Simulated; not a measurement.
Trimethylindium + NH₃ → `[CH3][In]([CH3])[NH2]` + CH₄  (ligand exchange at the In–C bond)

Gas-phase electronic energies from the program, PBE0-D4/def2-TZVP geometries. CBS: MP2 limit from def2 TZ/QZ plus the TZ coupled-cluster correction, frozen cores. This one scheme is used for every species. DFT in def2-TZVPP. Elements past krypton have def2 core potentials. For In outer-core shells are correlated without core-valence functions, which leaves a few kJ/mol of doubt a bond. Each species was taken in one conformer, which may not be the lowest.

```json
{"level": "LDA (SPW92)", "ΔE (kJ/mol)": "-49.0", "difference from CCSD(T)/CBS": "1.1"}
{"level": "r2SCANh-D4", "ΔE (kJ/mol)": "-49.3", "difference from CCSD(T)/CBS": "0.8"}
{"level": "r2SCAN0-D4", "ΔE (kJ/mol)": "-47.8", "difference from CCSD(T)/CBS": "2.3"}
{"level": "BHLYP-D4", "ΔE (kJ/mol)": "-50.6", "difference from CCSD(T)/CBS": "-0.5"}
{"level": "CAM-B3LYP-D4", "ΔE (kJ/mol)": "-52.8", "difference from CCSD(T)/CBS": "-2.7"}
{"level": "ωB97X-V", "ΔE (kJ/mol)": "-49.4", "difference from CCSD(T)/CBS": "0.7"}
{"level": "ωB97M-V", "ΔE (kJ/mol)": "-47.0", "difference from CCSD(T)/CBS": "3.1"}
{"level": "r2SCAN", "ΔE (kJ/mol)": "-50.6", "difference from CCSD(T)/CBS": "-0.5"}
{"level": "PBE0", "ΔE (kJ/mol)": "-45.0", "difference from CCSD(T)/CBS": "5.1"}
{"level": "r2SCAN0", "ΔE (kJ/mol)": "-47.9", "difference from CCSD(T)/CBS": "2.2"}
{"level": "CAM-B3LYP", "ΔE (kJ/mol)": "-53.1", "difference from CCSD(T)/CBS": "-3.0"}
{"level": "LC-ωPBE", "ΔE (kJ/mol)": "-49.1", "difference from CCSD(T)/CBS": "1.0"}
{"level": "MP2/def2-SVP", "ΔE (kJ/mol)": "-56.2", "difference from CCSD(T)/CBS": "-6.1"}
{"level": "CCSD/def2-SVP", "ΔE (kJ/mol)": "-54.1", "difference from CCSD(T)/CBS": "-4.0"}
{"level": "HF/CBS(def2)", "ΔE (kJ/mol)": "-52.4", "difference from CCSD(T)/CBS": "-2.3"}
{"level": "CCSD/CBS(def2)", "ΔE (kJ/mol)": "-49.9", "difference from CCSD(T)/CBS": "0.2"}
{"level": "CCSD(T)/CBS", "ΔE (kJ/mol)": "-50.1", "difference from CCSD(T)/CBS": "0"}
```

Largest T1 diagnostic among the species: 0.013.

In def2-TZVPP, CCSD(T) changes the Hartree–Fock value by +5.2 kJ/mol (the triples alone add −0.1 kJ/mol) and MP2 changes it by +4.2 kJ/mol. Leaving LDA and LC-ωPBE aside and taking each functional with its dispersion term where it has one, the values, not all of them listed here, spread over 8.2 kJ/mol, from CAM-B3LYP-D4 to HSE06-D4. At CCSD(T), def2-SVP lies −5.0 kJ/mol from the extrapolated value and def2-TZVPP +3.4 kJ/mol.

CCSD(T)/CBS has its own doubt, a few kJ/mol and more with outer-core shells, so smaller differences from it don't rank the levels.

Wall times of runs on species here (4 to 13 atoms): PBE0-D4/def2-TZVPP single point (4 runs), 0.25 to 4.5 s each; BHLYP-D4/def2-TZVPP single point (4 runs), 0.25 to 6.5 s each; B3LYP-D4/def2-TZVPP single point (4 runs), 0.4 to 8.5 s each; wB97X-V/def2-TZVPP single point (4 runs), 0.75 to 13 s each; wB97M-V/def2-TZVPP single point (4 runs), 0.9 to 19 s each; CCSD(T)/def2-TZVPP single point (4 runs), 0.55 s to 6.6 min each. They ran on 2 to 4 threads of AMD EPYC 7R13 or Arm Neoverse V2 (where recorded). Some hosts were shared with other jobs. The program was a development build.
